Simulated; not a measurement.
Spin states of SiHF, started from a rough parent molecule geometry. Each multiplicity (1, 3) was relaxed separately from this start (or a copy with other small noise):

```xyz
3

Si     0.0014    -0.0300     0.7238
H     -0.6900    -0.8708    -0.2762
F      0.6887     0.9008    -0.4476
```

Charge 0. Energies are electronic, without zero-point terms. Runs at multiplicity 5 are not shown (unconverged, doubtful or too high), so this orders the listed states alone. The multiplicity alone is fixed; the spatial state is the one that the search reached.

Problem. What spin state does PBE/def2-TZVP (unrestricted) prefer here?

Solution. Singlet < triplet. The singlet lies lowest; the triplet follows 34.3 kcal/mol above it.

```json
[
 {"state": "singlet", "ΔE (kcal/mol)": "0.0", "<S²>": "0.00", "point group": "Cs", "bonding": "same bonds, bent, 96°", "Hessian": "minimum"},
 {"state": "triplet", "ΔE (kcal/mol)": "34.3", "<S²>": "2.00", "point group": "Cs", "bonding": "same bonds, bent, 114°", "Hessian": "minimum"}
]
```

- singlet: distances Si1–H2 1.556 Å, Si1–F3 1.634 Å; angles at Si1 96°.
- triplet: distances Si1–H2 1.507 Å, Si1–F3 1.627 Å; angles at Si1 114°.
